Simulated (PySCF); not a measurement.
Vertical excitations of a molecule C₃H₅GeNO from TDDFT-ωB97X/def2-SVPD in PySCF, as energy in eV (oscillator strength): 5.71 (0.026), 5.82 (0.014), 5.93 (0.022), 6.61 (0.009), 6.77 (0.054), 7.14 (0.208), 7.36 (0.025), 7.44 (0.028), 7.85 (0.033), 7.90 (0.020). Lowest triplet (TDA): 4.27 eV. Geometry: PBE0-D3(BJ)/def2-SVP. The values are those of a single conformer.

Which molecule gave these data?
A. O=C[C]1=N[CH2][GeH2]1
B. C=[CH][Ge@@H]1[N]=C[O]1
C. C=[C]1N=C[O][GeH2]1
D. N#C/C=C\[O][GeH3]

B, C=[CH][Ge@@H]1[N]=C[O]1
